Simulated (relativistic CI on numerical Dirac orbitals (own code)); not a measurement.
Method of calculation: Dirac-Coulomb-Breit CI, separate exchange-only KLI orbitals for each configuration, a model potential for QED, unscaled Slater integrals (own radial code, finite nucleus).

The strongest absorption lines from the ground level of an ion, among the configurations computed and to levels below about 4840 eV (vacuum wavelength in Å, gf): 2.7382 (1.2), 2.7396 (0.73), 2.7409 (0.41), 6.1084 (1.1), 6.2820 (1.1), 15.842 (0.84), 15.911 (0.51), 15.915 (1.1).

Which ion is it?
A. Fl94+
B. Fm80+
C. Fm78+
D. Rn66+

B. Fm80+ has 20 electrons and the ground level 3s2 3p6 3d2 3F_2; the strongest line goes to 3s2 3p5 3d2 4s 3G°_3. The pattern of lines fixes the number of electrons, and along that sequence the line energies rise steadily with the charge (about as its square where n changes within one kind of shell, about linearly where n is kept but much faster in heavy ions where fine structure, which grows about as Z⁴, sets the gap, and irregularly where shells cross), which fixes Z. Configurations outside the model, such as inner-shell arrays, can give stronger lines. At this charge energies of transitions that change n are usually good to better than 1 %, and those within a shell (Δn = 0) to a few per cent.

LS names give the leading component of a level, which can be under half, so a name can repeat, a term be missing and a line seem to break the LS rules.

Time and hardware: the run behind this took 1.6 s of wall time on one thread of Arm Neoverse N1. The host was shared, so the time is rough.
